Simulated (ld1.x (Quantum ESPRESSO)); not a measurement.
## Ti (Z = 22): TM pseudisation with PBE, scalar-relativistic reference atom.

Ti, norm-conserving Troullier–Martins (Kleinman–Bylander form), made with ld1.x (Quantum ESPRESSO) 7.5 (PBE, scalar-relativistic). Core [Ne], reference 3s2 3p6 3d2 4s1 4p1. Waves: 3s (bound): rc 1.60 bohr; 3p (bound): rc 1.45 bohr; 4f channel at 0.05 Ry: rc 1.70 bohr; 3d (bound): rc 1.55 bohr. Local part: the d channel. Core correction: a·sin(br)/r model core inside 0.65 bohr.

Occupied shells without a wave of their own: 4p, 4s. They enter only through the test configuration that unscreens the potential, and ld1.x also counts them in the model core charge.

Question: Estimate the cutoffs (Ry, on a coarse ladder) from which the occupation-weighted sum of valence levels, in a spherical-Bessel basis at the reference potential, stays within 10 and 1 mRy of its value at 400 Ry.

Answer: 80 Ry and 90 Ry.

Question: Does the potential have ghost states?

Answer: No extra level below or beside the all-electron valence levels (s, p, f, d tested).

Question: Which valence shell sets the plane-wave cutoff?

Answer: 3d: its level needs 90 Ry to come within 1 mRy, against 70 Ry for 4s.

Question: Tests: 3s2 3p6 3d2 4s2 4p0; 3s2 3p6 3d2 4s1 4p0; 3s2 3p6 3d2 4s0 4p0; 3s2 3p6 3d3 4s0 4p0; 3s2 3p5 3d2 4s2 4p0; 3s2 3p6 3d3 4s1 4p0; 3s2 3p6 3d1 4s2 4p0. Which has the largest error in its energy relative to the reference configuration, and how large is it?

Answer: 3s2 3p6 3d2 4s0 4p0, with -1340 meV (all-electron minus pseudo) on +17.84 eV.

ld1.x takes every shell without a wave as core, so the model core holds the 4p, 4s electrons as well and exchange and correlation see them twice. This cancels in the reference configuration, but the file is broken for other ones, and its errors say nothing about a proper core correction.

Cost: the run behind this took 2.7 s of wall time on one thread (processor not recorded).
